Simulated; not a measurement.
## Loss of H2O: C3H5F3O → C3H3F3 + H2O

Species: C3H5F3O `OC(CF)C(F)F`, singlet; C3H3F3 `F/C=C/C(F)F`, singlet; H2O (water) `O`, singlet. This is a balance of energies; it says nothing on the path, which may need atoms to shift.

Shapes, held fixed at every level: PBE0-D4/def2-TZVP. Flexible molecules stand in one conformer, not always the lowest. Programs: an electronic-structure code. The zero-point and thermal change to 298 K, harmonic and unscaled (PBE0-D4/def2-TZVP), is -12.7 kJ/mol.

```json
{"level": "HF/def2-TZVPP", "kind": "Hartree–Fock", "ΔH(298 K) (kJ/mol)": "+45.8", "less CCSD(T)/CBS estimate": "-3.5"}
{"level": "r2SCAN-D4/def2-TZVPP", "kind": "meta-GGA", "ΔH(298 K) (kJ/mol)": "+56.2", "less CCSD(T)/CBS estimate": "+6.9"}
{"level": "PBE0-D4/def2-TZVPP", "kind": "global hybrid", "ΔH(298 K) (kJ/mol)": "+61.0", "less CCSD(T)/CBS estimate": "+11.7"}
{"level": "CCSD(T)/def2-SVP", "kind": "coupled cluster or CI", "ΔH(298 K) (kJ/mol)": "+72.9", "less CCSD(T)/CBS estimate": "+23.6"}
{"level": "CCSD(T)/def2-TZVPP", "kind": "coupled cluster or CI", "ΔH(298 K) (kJ/mol)": "+52.0", "less CCSD(T)/CBS estimate": "+2.7"}
{"level": "CCSD/def2-TZVPP", "kind": "coupled cluster or CI", "ΔH(298 K) (kJ/mol)": "+53.4", "less CCSD(T)/CBS estimate": "+4.1"}
{"level": "CCSD(T)/CBS estimate", "kind": "coupled cluster or CI", "ΔH(298 K) (kJ/mol)": "+49.3", "less CCSD(T)/CBS estimate": "0.0"}
```

The highest level, CCSD(T)/CBS estimate, gives ΔH(298 K) = +49.3 kJ/mol; the levels span +45.8 to +72.9. The column of differences is taken from that level and isn't an error. No measured value is set beside it here. The CBS estimate extrapolates MP2 from def2-TZVPP and def2-QZVPP and adds CCSD(T) − MP2 in the triple-zeta set, cores frozen.

Run times: 15 of the runs behind this (inputs of 3 to 12 atoms) took 0.15 s to 2.4 min of wall time each (median 2.1 s), on 2 to 8 threads of Arm Neoverse V2 or Intel Xeon Platinum 8581C (where recorded). For example: PBE0-D4/def2-TZVPP single point (3 runs), 0.2 to 1.6 s each; CCSD(T)/def2-TZVPP single point (3 runs), 0.3 s to 2.4 min each. Each time covers all that its run computed. Some hosts were shared with other jobs. The program was a development build.
